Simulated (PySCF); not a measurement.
## Relaxation of triplet OBr2

These are results of UPBE0/[O def2-SVP, Br def2-SVP], no relativity, density fitting, PySCF, not measurements. A (50,194) grid was used.

A hand-made bent start, of C2v symmetry, held to at least that symmetry:

```xyz
3
charge 0 multiplicity 3, angstrom
O     0.0000    0.0000   -0.9218
Br    1.4499    0.0000    0.0934
Br   -1.4499    0.0000    0.0934
```

At each step, columns x, y, z (Å) and Fx, Fy, Fz (eV/Å):

```
step 0  E − E(last) = 104.10 kJ/mol
O    0.000   0.000  -0.922   0.000   0.000  -3.420
Br   1.450   0.000   0.093   4.626   0.000   1.710
Br  -1.450   0.000   0.093  -4.626   0.000   1.710
step 1  E − E(last) = 29.51 kJ/mol
O    0.000   0.000  -0.957   0.000   0.000  -0.224
Br   1.568   0.000   0.111   1.464   0.000   0.112
Br  -1.568   0.000   0.111  -1.464   0.000   0.112
step 2  E − E(last) = 13.41 kJ/mol
O    0.000   0.000  -0.922   0.000   0.000   0.357
Br   1.648   0.000   0.094   0.582   0.000  -0.179
Br  -1.648   0.000   0.094  -0.582   0.000  -0.178
step 3  E − E(last) = 4.41 kJ/mol
O    0.000   0.000  -0.857   0.000   0.000   0.569
Br   1.739   0.000   0.061  -0.056   0.000  -0.284
Br  -1.739   0.000   0.061   0.056   0.000  -0.284
step 4  E − E(last) = 1.84 kJ/mol
O    0.000   0.000  -0.804   0.000   0.000   0.472
Br   1.787   0.000   0.034  -0.255   0.000  -0.236
Br  -1.787   0.000   0.034   0.254   0.000  -0.236
step 5  E − E(last) = 0.63 kJ/mol
O    0.000   0.000  -0.765  -0.003   0.000   0.279
Br   1.806   0.000   0.015  -0.224   0.000  -0.139
Br  -1.806   0.000   0.015   0.227   0.000  -0.140
step 6  E − E(last) = 0.03 kJ/mol
O    0.000   0.000  -0.739   0.000   0.000   0.055
Br   1.807   0.000   0.002  -0.064   0.000  -0.027
Br  -1.807   0.000   0.002   0.064   0.000  -0.027
step 7  E − E(last) = 0.00 kJ/mol
O    0.000   0.000  -0.736   0.000   0.000  -0.001
Br   1.804   0.000   0.000  -0.002   0.000   0.000
Br  -1.804   0.000   0.000   0.002   0.000   0.000
```

It ends at C2v with O–Br 1.948 Å (×2); Br–O–Br 135.7° (after a last refinement on a finer grid). A frequency run shows 1 imaginary mode, down to 430i cm⁻¹, so it is a saddle point. Other isomers or separated fragments may lie lower.

At this level a singlet minimum of C2v symmetry lies 113 kJ/mol below this structure.

Run times: 3 timed runs behind this (inputs of 3 atoms) needed 8.7 to 17 s of wall time each, on 4 threads (processor not recorded).
